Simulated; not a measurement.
Reaction (formal exchange of groups at a Ge–C bond): `[SiH3]N[CH2][GeH3]` + ethane → `C[CH2][GeH3]` + `CN[SiH3]`

Calculated with an electronic-structure code (gas phase, PBE0-D4/def2-TZVP geometries, no zero-point term in ΔE). CCSD(T)/CBS is the MP2 limit (def2-TZVPP, def2-QZVPP) plus CCSD(T) − MP2 in def2-TZVPP, frozen cores. This one scheme is used for every species. Functionals use def2-TZVPP. B3LYP here is the variant with VWN-RPA as its local correlation; programs differ in this. For Ge outer-core shells are correlated without core-valence functions, which leaves a few kJ/mol of doubt a bond. Scalar relativity is left out up to krypton. Each species was taken in one conformer, which may not be the lowest.

Question: Is it downhill or uphill in electronic energy at CCSD(T)/CBS, and by how much? (An estimate is asked.)

Answer: The calculation gave: Nearly level: ΔE = -0.7 kcal/mol.

Question: What do these levels give: PBE-D4, BLYP-D4, B97M-V, B3LYP-D4, BHLYP-D4, B2PLYP, PBE-QIDH, BLYP, RPA@PBE/def2-TZVPP, HF/def2-TZVPP, CCSD(T)/def2-TZVPP, MP2/CBS(def2)? (Best estimate.)

Answer: The calculation gave: PBE-D4 0.0, BLYP-D4 0.3, B97M-V -0.4, B3LYP-D4 0.0, BHLYP-D4 -0.3, B2PLYP -0.4, PBE-QIDH -0.7, BLYP 0.0, RPA@PBE/def2-TZVPP -0.6, HF/def2-TZVPP -1.0, CCSD(T)/def2-TZVPP -0.6, MP2/CBS(def2) -0.7 kcal/mol.

Question: What do rigid-rotor, harmonic-oscillator terms from PBE0-D4/def2-TZVP frequencies (298.15 K, 1 bar) make of the CCSD(T)/CBS value? (Estimate.)

Answer: The calculation gave: ΔZPE = +0.3 kcal/mol, ΔH = -0.5 kcal/mol, ΔS = 15 J/(mol·K), ΔG = -1.6 kcal/mol. Modes under 50 cm⁻¹ make the entropy rough.

Largest T1 diagnostic among the species: 0.011.

Leaving LDA and LC-ωPBE aside and taking each functional with its dispersion term where it has one, the values spread over 1.1 kcal/mol, from PBE-QIDH to BLYP-D4.

Wall-clock times of runs on species here (8 to 13 atoms): BLYP-D4/def2-TZVPP single point (4 runs), 0.6 to 3 s each on 2 to 4 threads; PBE0-D4/def2-TZVPP single point (4 runs), 0.65 to 5.5 s each on 2 to 4 threads; PBE0-D4/def2-TZVP relaxation (4 runs), 2.7 to 52 s each on 2 to 4 threads; CCSD(T)/def2-QZVPP single point (2 runs), 23 s to 4.8 min each on 2 threads, plus one NVIDIA H100 GPU for one of the runs. They ran on various AMD EPYC and Arm Neoverse processors (where recorded). Some hosts and some GPUs were shared, so the times are rough. The program was a development build.
